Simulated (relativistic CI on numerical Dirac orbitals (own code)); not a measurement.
**Slater and spin-orbit integrals, Og¹⁰⁰⁺**

Calculated at this level of theory: Dirac-Coulomb-Breit CI, orbitals from a KLI potential per configuration, model QED, unscaled Slater integrals (own radial code, finite nucleus).

Slater integrals F^k, G^k are unscaled and averaged over j, outside the closed core [Ne]; ζ comes from projecting the Hamiltonian with its Breit term on Σ l·s of the shell.

- 3s2.3p5.3d: ζ(3p) = 2.1518e+07, F^2(3p,3d) = 956640, G^1(3p,3d) = 1.0195e+06, G^3(3p,3d) = 674040, ζ(3d) = 2.156e+06 cm⁻¹; <r>(3p) = 0.09953, <r^2>(3p) = 0.01174, <r>(3d) = 0.09357, <r^2>(3d) = 0.01014 (bohr units).
- 3s.3p6.3d: G^2(3s,3d) = 898720, ζ(3d) = 2.1641e+06 cm⁻¹; <r>(3s) = 0.09279, <r^2>(3s) = 0.01002, <r>(3d) = 0.09356, <r^2>(3d) = 0.01014 (bohr units).
- 3s2.3p5.4s: ζ(3p) = 2.1609e+07, G^1(3p,4s) = 160060 cm⁻¹; <r>(3p) = 0.09931, <r^2>(3p) = 0.01169, <r>(4s) = 0.1801, <r^2>(4s) = 0.03689 (bohr units).

Averages of the first 10 configurations, taken without configuration mixing, which lowers the lowest level and can move excited configurations by several eV; other configurations of the list can lie among them:

```tsv
Configuration	Parity	States	Average energy above the lowest level (eV)
3s2.3p6	even	1	1.7
3s2.3p5.3d	odd	60	2207.8
3s.3p6.3d	even	20	5296.9
3s2.3p5.4s	odd	12	7543.5
3s2.3p5.4p	even	36	8748.1
3s2.3p5.4d	odd	60	9643.1
3s2.3p5.4f	even	84	9978.0
3s.3p6.4s	even	4	10644.7
3p6.3d2	even	45	10615.3
3p5.3d3	odd	720	12816.4
```

Cost: the run behind this took 1.2 s of wall time on one thread of Intel Xeon Platinum 8375C (Ice Lake). The host was shared with other jobs, which can slow a run.
